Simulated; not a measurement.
Two members of one family (C nanocrystals, hexagonal, H-capped), computed with an electronic-structure code in the gas phase. Binding counts from free atoms in the multiplicity of their measured ground term, without zero-point energy. The structures are stationary points that may keep the symmetry of their start.

First: C39H42 (singlet, charge 0, PBE-D4/def2-SVP geometry).

```xyz
81

C     3.214   -0.554   -0.668
C     2.638   -1.171    0.616
C     3.049    1.269    1.207
C     2.540   -0.080    1.741
C     1.321   -2.840   -0.809
C     1.241   -1.774    0.323
C     0.643   -2.384    1.617
C     1.073    0.069    2.225
C     0.542   -1.294    2.742
C     0.960    1.166    3.328
C    -0.750   -2.963    1.320
C    -0.918   -1.143    3.197
C     2.286    0.582   -1.122
C     2.185    1.676    0.003
C     0.948   -1.075   -2.579
C     0.467   -2.426   -2.009
C     0.881    0.016   -1.446
C     0.304   -0.615   -0.140
C     0.712    1.859    0.458
C     0.204    0.486    0.997
C     0.603    2.931    1.584
C     0.037    2.307    2.869
C    -1.011   -2.266   -1.597
C    -1.112   -1.197   -0.446
C    -1.665   -1.820    0.860
C    -1.278    0.649    1.456
C    -1.765   -0.726    1.984
C    -1.359    1.738    2.568
C     0.093   -0.690   -3.794
C    -0.061    1.159   -1.872
C    -0.165    2.245   -0.755
C    -1.360   -0.516   -3.337
C    -1.852   -1.872   -2.818
C    -1.462    0.579   -2.214
C    -2.014   -0.028   -0.893
C    -1.642    2.406   -0.358
C    -2.112    1.061    0.221
C    -2.384    1.720   -2.669
C    -2.492    2.803   -1.571
H     4.245   -0.183   -0.502
H     3.315   -1.318   -1.461
H     3.295   -1.999    0.959
H     4.118    1.204    0.925
H     3.013    2.043    1.996
H     3.152   -0.390    2.615
H     2.370   -2.989   -1.135
H     0.986   -3.830   -0.441
H     1.322   -3.198    1.948
H     1.174   -1.593    3.607
H     1.959    1.575    3.579
H     0.574    0.734    4.273
H    -0.690   -3.753    0.548
H    -1.166   -3.472    2.211
H    -1.294   -2.085    3.638
H    -1.002   -0.398    4.009
H     2.685    1.043   -2.051
H     2.537    2.651   -0.395
H     2.000   -1.188   -2.914
H     0.540   -3.200   -2.804
H     1.593    3.385    1.792
H    -0.046    3.770    1.262
H    -0.034    3.078    3.664
H    -1.379   -3.242   -1.219
H    -2.680   -2.218    0.638
H    -2.827   -0.610    2.294
H    -1.803    1.322    3.494
H    -2.036    2.561    2.260
H     0.156   -1.491   -4.561
H     0.479    0.230   -4.276
H     0.356    1.634   -2.785
H     0.209    3.217   -1.147
H    -1.985   -0.199   -4.200
H    -1.740   -2.643   -3.610
H    -2.931   -1.842   -2.566
H    -3.032   -0.425   -1.085
H    -1.743    3.201    0.404
H    -3.171    1.162    0.548
H    -1.984    2.143   -3.616
H    -3.381    1.294   -2.914
H    -2.149    3.789   -1.950
H    -3.545    2.941   -1.249
```

```json
{"level": "PBE-D4/def2-SVP", "HOMO (eV)": "-5.09", "LUMO (eV)": "0.31", "gap (eV)": "5.40", "binding per atom (eV)": "5.19"}
{"level": "PBE0-D4/def2-SVP", "HOMO (eV)": "-6.24", "LUMO (eV)": "1.18", "gap (eV)": "7.42", "binding per atom (eV)": "5.13"}
```

Second: C48H46 (singlet, charge 0, PBE-D4/def2-SVP geometry).

```xyz
94

C    -1.819   -0.491    3.146
C    -2.519    0.841    3.441
C    -0.259   -0.334    3.154
C     0.173    1.116    3.461
C     2.411   -0.065    3.146
C     1.734    1.273    3.464
C    -2.055    1.864    2.399
C    -0.495    2.023    2.406
C     2.176    2.285    2.400
C    -1.626   -2.350    1.432
C    -2.259   -0.995    1.766
C    -0.070   -2.196    1.437
C     0.335   -0.743    1.784
C     2.603   -1.911    1.435
C     1.919   -0.584    1.787
C    -1.853    0.034    0.690
C    -2.498    1.399    1.005
C    -0.278    0.193    0.698
C     0.094    1.676    1.017
C     2.290    0.452    0.703
C     1.677    1.833    1.020
C    -2.101    2.408   -0.078
C    -0.545    2.567   -0.075
C     2.131    2.819   -0.066
C    -2.131   -2.819    0.066
C     0.545   -2.567    0.075
C     2.101   -2.408    0.078
C    -1.677   -1.833   -1.020
C    -2.290   -0.452   -0.703
C    -0.094   -1.676   -1.017
C     0.278   -0.193   -0.698
C     2.498   -1.399   -1.005
C     1.853   -0.034   -0.690
C    -1.919    0.584   -1.787
C    -2.603    1.911   -1.435
C    -0.335    0.743   -1.784
C     0.070    2.196   -1.437
C     2.259    0.995   -1.766
C     1.626    2.350   -1.432
C    -2.176   -2.285   -2.400
C     0.495   -2.023   -2.406
C     2.055   -1.864   -2.399
C    -1.734   -1.273   -3.464
C    -2.411    0.065   -3.146
C    -0.173   -1.116   -3.461
C     0.259    0.334   -3.154
C     2.519   -0.841   -3.441
C     1.819    0.491   -3.146
H    -2.113   -1.246    3.906
H    -2.304    1.189    4.471
H    -3.620    0.711    3.378
H     0.153   -1.013    3.927
H    -0.200    1.397    4.465
H     2.220   -0.817    3.940
H     3.514    0.067    3.107
H     2.061    1.624    4.465
H    -2.523    2.849    2.606
H    -0.257    3.083    2.627
H     1.808    3.306    2.631
H     3.286    2.354    2.381
H    -1.926   -3.081    2.212
H    -3.368   -1.098    1.750
H     0.344   -2.866    2.218
H     2.429   -2.663    2.232
H     3.703   -1.752    1.396
H    -3.605    1.273    0.998
H     3.401    0.561    0.697
H    -2.571    3.385    0.159
H    -0.305    3.624    0.156
H     1.779    3.845    0.166
H     3.242    2.867   -0.071
H    -3.242   -2.867    0.071
H    -1.779   -3.845   -0.166
H     0.305   -3.624   -0.156
H     2.571   -3.385   -0.159
H    -3.401   -0.561   -0.697
H     3.605   -1.273   -0.998
H    -3.703    1.752   -1.396
H    -2.429    2.663   -2.232
H    -0.344    2.866   -2.218
H     3.368    1.098   -1.750
H     1.926    3.081   -2.212
H    -3.286   -2.354   -2.381
H    -1.808   -3.306   -2.631
H     0.257   -3.083   -2.627
H     2.523   -2.849   -2.606
H    -2.061   -1.624   -4.465
H    -3.514   -0.067   -3.107
H    -2.220    0.817   -3.940
H     0.200   -1.397   -4.465
H    -0.153    1.013   -3.927
H     3.620   -0.711   -3.378
H     2.304   -1.189   -4.471
H     2.113    1.246   -3.906
```

Task: What does the change do? Estimate second minus first.

Result: 
| level | Δ HOMO (eV) | Δ LUMO (eV) | Δ gap (eV) | Δ binding per atom (eV) |
| --- | --- | --- | --- | --- |
| PBE-D4/def2-SVP | 0.23 | -0.09 | -0.32 | 0.17 |
| PBE0-D4/def2-SVP | 0.24 | -0.10 | -0.34 | 0.17 |

Timing: 13 timed runs behind this (inputs of 81 to 94 atoms) took 9.5 to 32 s of wall time each (median 20 s), on one NVIDIA H100 GPU, with 5 to 11 threads of AMD EPYC 7R13. For example: PBE-D4/def2-SVP single point (5 runs), 9.5 to 22 s each; PBE0-D4/def2-SVP single point (5 runs), 11 to 25 s each; PBE-D4/def2-SVP relaxation (2 runs), 28 to 32 s each. Launch command of the longest: `dft run in.yaml --threads 5 --pin off --events-out ev --progress --plain --max-ram 66560MiB --backend cuda --devices 0, --max-vram 37GiB`. Each time covers all that its run computed. The hosts and some GPUs were shared with other jobs. The program was a development build.
